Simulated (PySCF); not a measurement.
The aim was a calculation of C2H4O2, triplet, at a GFN2-xTB geometry (a higher spin typed on purpose: for a closed-shell molecule this is an excited state) with PySCF with CCSD/3-21G.

Here is a job for PySCF.
```python
from pyscf import gto, scf, cc

mol = gto.M(
    atom='''
C 
C  1 1.593587
O  2 1.365696 1 109.798219
O  2 1.284485 3 124.745628 1 -128.840275
H  1 1.083204 2 107.749076 4 -50.829564
H  1 1.090376 5 110.535231 2 -121.629789
H  1 1.086239 5 112.150934 6 -124.782156
H  3 0.973808 2 112.063831 4 -31.181268
''',
    basis='3-21g',
    spin=3,
    verbose=3,
)

mf = scf.UHF(mol)
mf.kernel()

mycc = cc.CCSD(mf)
mycc.kernel()
print('E(CCSD) = %.10f' % mycc.e_tot)
```

Output, abridged:

```
Traceback (most recent call last):
  File "input.py", line 3, in <module>
  File "site-packages/pyscf/gto/mole.py", line 119, in M
  File "site-packages/pyscf/gto/mole.py", line 2604, in build
  File "site-packages/pyscf/gto/mole.py", line 2392, in nelec
RuntimeError: Electron number 32 and spin 3 are not consistent
Note mol.spin = 2S = Nalpha - Nbeta, not 2S+1
```

Problem. What went wrong, and how is it mended?

Solution. spin was given the multiplicity 2S+1, but PySCF reads 2S. The run stops with an error: `RuntimeError: Electron number 32 and spin 3 are not consistent`. Mend: spin=2.
```diff
     basis='3-21g',
-    spin=3,
+    spin=2,
 )
```
The mended run converges to -226.81468 Eh.
